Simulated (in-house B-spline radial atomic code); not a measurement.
Orbital energies and mean radii along the 32-electron series, configuration [Ar] 3d10 4s2 4p2. The effective charge is n√(-2ε), a non-relativistic measure. Computed with a radial B-spline atomic code at the basis-set limit: Dirac-Hartree-Fock, average of the configuration, finite nuclei.

For ions that NIST doesn't list, the configuration is carried over from the isoelectronic series.

| ion | Z | energy of 4s1/2 (Eh) | mean radius of 4s1/2 (bohr) | energy of 3p1/2 (Eh) | mean radius of 3p1/2 (bohr) | energy of 4p3/2 (Eh) | mean radius of 4p3/2 (bohr) | effective charge of 4s1/2 |
| --- | --- | --- | --- | --- | --- | --- | --- | --- |
| Rf72+ | 104 | -231.77 | 0.23769 | -458.54 | 0.1111 | -201.88 | 0.25964 | 86.12 |
| Db73+ | 105 | -238.51 | 0.23406 | -472.07 | 0.10926 | -207.2 | 0.25636 | 87.364 |
| Sg74+ | 106 | -245.4 | 0.23049 | -485.92 | 0.10745 | -212.6 | 0.25316 | 88.616 |
| Bh75+ | 107 | -252.43 | 0.22698 | -500.1 | 0.10567 | -218.07 | 0.25002 | 89.876 |
| Hs76+ | 108 | ? | ? | ? | ? | ? | ? | ? |
| Mt77+ | 109 | -266.93 | 0.22015 | -529.5 | 0.10218 | -229.23 | 0.24396 | 92.422 |
| Ds78+ | 110 | ? | ? | ? | ? | ? | ? | ? |
| Rg79+ | 111 | -282.07 | 0.21355 | -560.39 | 0.098776 | -240.7 | 0.23815 | 95.006 |
| Cn80+ | 112 | -289.87 | 0.21032 | -576.43 | 0.097104 | -246.54 | 0.23534 | 96.312 |
| Fl82+ | 114 | -306.01 | 0.20401 | -609.78 | 0.093816 | -258.46 | 0.22989 | 98.956 |
| Mc83+ | 115 | -314.35 | 0.20093 | -627.13 | 0.092196 | -264.54 | 0.22725 | 100.3 |
| Lv84+ | 116 | ? | ? | ? | ? | ? | ? | ? |
| Ts85+ | 117 | -331.58 | 0.19489 | -663.27 | 0.089004 | -276.92 | 0.22212 | 103.01 |
| Og86+ | 118 | -340.49 | 0.19193 | -682.12 | 0.087429 | -283.22 | 0.21963 | 104.38 |

Question: Fill in the row of Hs76+.

Answer: energy of 4s1/2 (Eh): -259.61; mean radius of 4s1/2 (bohr): 0.22354; energy of 3p1/2 (Eh): -514.62; mean radius of 3p1/2 (bohr): 0.10391; energy of 4p3/2 (Eh): -223.61; mean radius of 4p3/2 (bohr): 0.24696; effective charge of 4s1/2: 91.146.

Question: Fill in the row of Ds78+.

Answer: energy of 4s1/2 (Eh): -274.42; mean radius of 4s1/2 (bohr): 0.21683; energy of 3p1/2 (Eh): -544.75; mean radius of 3p1/2 (bohr): 0.10047; energy of 4p3/2 (Eh): -234.93; mean radius of 4p3/2 (bohr): 0.24102; effective charge of 4s1/2: 93.709.

Question: Fill in the row of Lv84+.

Answer: energy of 4s1/2 (Eh): -322.87; mean radius of 4s1/2 (bohr): 0.19789; energy of 3p1/2 (Eh): -644.95; mean radius of 3p1/2 (bohr): 0.090593; energy of 4p3/2 (Eh): -270.69; mean radius of 4p3/2 (bohr): 0.22466; effective charge of 4s1/2: 101.65.

Question: How does the screening of 4s1/2 change?

Answer: Z less the effective charge goes from 17.88 at Z = 104 to 13.62 at Z = 118.

Timing: 14 timed runs behind this took 0.44 to 0.99 s of wall time each (median 0.62 s), on one thread (processor not recorded).
